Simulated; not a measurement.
Fr, configuration [Rn] 7p1 (not the ground configuration).

Method: Dirac Kohn-Sham, PBEsol, spin-unpolarised, spherical densities, point nucleus; open shells fill j = l - 1/2 first; computed with a radial shooting solver on a logarithmic mesh with Libxc functionals.

Energy parts (eV):
part                       energy
total                  -661848.20
kinetic                 789675.81
electron-nucleus      -1690721.66
Hartree                 250808.53
exchange-correlation    -11610.88

Orbitals (lengths in bohr, moments of r in powers of bohr; <r^-3> diverges for s and p1/2; r(max) is where P^2 peaks):
| orbital | occ. | eigenvalue (eV) | <r^2> | <r^-3> | <r^4> | r(max) |
|---|---|---|---|---|---|---|
| 1s1/2 | 2 | -101179.3 | 0.0003053 | - | 2.621e-07 | 0.008942 |
| 2s1/2 | 2 | -18491.54 | 0.004541 | - | 0.00003658 | 0.05274 |
| 2p1/2 | 2 | -17795.17 | 0.003165 | - | 0.00002127 | 0.03816 |
| 2p3/2 | 4 | -14886.46 | 0.004338 | 28860 | 0.00003696 | 0.04647 |
| 3s1/2 | 2 | -4560.954 | 0.02938 | - | 0.001309 | 0.1486 |
| 3p1/2 | 2 | -4245.753 | 0.02655 | - | 0.001123 | 0.1380 |
| 3p3/2 | 4 | -3585.768 | 0.03277 | 6986 | 0.001682 | 0.1546 |
| 3d3/2 | 4 | -3077.585 | 0.02478 | 1236 | 0.001082 | 0.1195 |
| 3d5/2 | 6 | -2940.081 | 0.02645 | 980.4 | 0.001218 | 0.1239 |
| 4s1/2 | 2 | -1103.698 | 0.1384 | - | 0.02756 | 0.3321 |
| 4p1/2 | 2 | -964.4426 | 0.1392 | - | 0.02854 | 0.3288 |
| 4p3/2 | 4 | -797.3847 | 0.1685 | 1781 | 0.04163 | 0.3618 |
| 4d3/2 | 4 | -573.0134 | 0.1711 | 291.0 | 0.04561 | 0.3509 |
| 4d5/2 | 6 | -541.9447 | 0.1808 | 225.1 | 0.05082 | 0.3607 |
| 4f5/2 | 6 | -248.5268 | 0.1840 | 52.91 | 0.06268 | 0.3120 |
| 4f7/2 | 8 | -240.9075 | 0.1892 | 49.84 | 0.06622 | 0.3164 |
| 5s1/2 | 2 | -221.9903 | 0.6299 | - | 0.5619 | 0.7047 |
| 5p1/2 | 2 | -170.8711 | 0.7001 | - | 0.7092 | 0.7310 |
| 5p3/2 | 4 | -134.9874 | 0.8549 | 379.5 | 1.061 | 0.8045 |
| 5d3/2 | 4 | -61.4400 | 1.181 | 47.53 | 2.189 | 0.8936 |
| 5d5/2 | 6 | -56.4677 | 1.260 | 36.12 | 2.499 | 0.9197 |
| 6s1/2 | 2 | -29.5675 | 3.489 | - | 17.93 | 1.581 |
| 6p1/2 | 2 | -16.8305 | 4.737 | - | 34.67 | 1.777 |
| 6p3/2 | 4 | -12.2103 | 6.167 | 46.55 | 59.71 | 2.006 |
| 7p1/2 | 1 | -1.3083 | 64.09 | - | 6381 | 6.583 |
| 7p3/2 | 0 | -1.0988 | 76.80 | 2.202 | 8971 | 7.303 |

The highest occupied level is 7p1/2 at -1.308 eV. The density falls to 0.001 e/bohr^3 at r = 4.45 bohr.

Timing: the run behind this took 0.2 s of wall time on one thread (processor not recorded).
